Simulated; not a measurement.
Consider the ligand exchange at a Ga–C bond: `CC(C)(C)[CH2][Ga]([Cl])[Cl]` + `O=C/C=C\O` → `[Cl][Ga-]1([Cl])[O]C=CC=[O+]1` + `CC(C)(C)C`.

Computed with an electronic-structure code on PBE0-D4/def2-TZVP structures; ΔE is electronic, products minus reactants. CCSD(T)/CBS adds triple-zeta CCSD(T) − MP2 to the extrapolated MP2 energy (def2 sets, frozen cores). Functionals use def2-TZVPP. B3LYP here is the variant with VWN-RPA as its local correlation; programs differ in this. For Ga outer-core shells are correlated without core-valence functions, which leaves a few kJ/mol of doubt a bond. Scalar relativity is left out up to krypton. One conformer a species, not always the lowest.

Question: Is it downhill or uphill in electronic energy at CCSD(T)/CBS, and by how much? (Best estimate.)

Answer: The calculation gave: Downhill: ΔE = -156.3 kJ/mol.

Question: What do these levels give: B97M-V, PBE0-D4, B3LYP-D4, PBE, BHLYP, MP2/def2-TZVPP? (An estimate is asked.)

Answer: the program gave: B97M-V -169.7, PBE0-D4 -153.3, B3LYP-D4 -159.8, PBE -136.5, BHLYP -181.7, MP2/def2-TZVPP -160.6 kJ/mol.

Largest T1 diagnostic among the species: 0.018.

From BLYP to BHLYP (50 % exact exchange), in def2-TZVPP and without D4, ΔE moves by −35.9 kJ/mol. In def2-TZVPP, CCSD(T) changes the Hartree–Fock value by +48.1 kJ/mol (the triples alone add +6.0 kJ/mol) and MP2 changes it by +53.6 kJ/mol. Leaving LDA and LC-ωPBE aside and taking each functional with its dispersion term where it has one, the values, not all of them listed here, spread over 44.8 kJ/mol, from BHLYP-D4 to PBE-D4. LDA lies +3.6 kJ/mol from PBE without D4.

Wall times of runs on species here (9 to 19 atoms): PBE-D4/def2-TZVPP single point (4 runs), 2.3 to 15 s each on 2 to 4 threads, plus one NVIDIA H100 GPU for 3 of the runs; PBE0-D4/def2-TZVP vibrational analysis (2 runs), 84 s to 3 min each on 2 to 3 threads, plus one NVIDIA H100 GPU for one of the runs. The processor was AMD EPYC 7R13 (where recorded). Some hosts and some GPUs were shared with other jobs. The program was a development build.
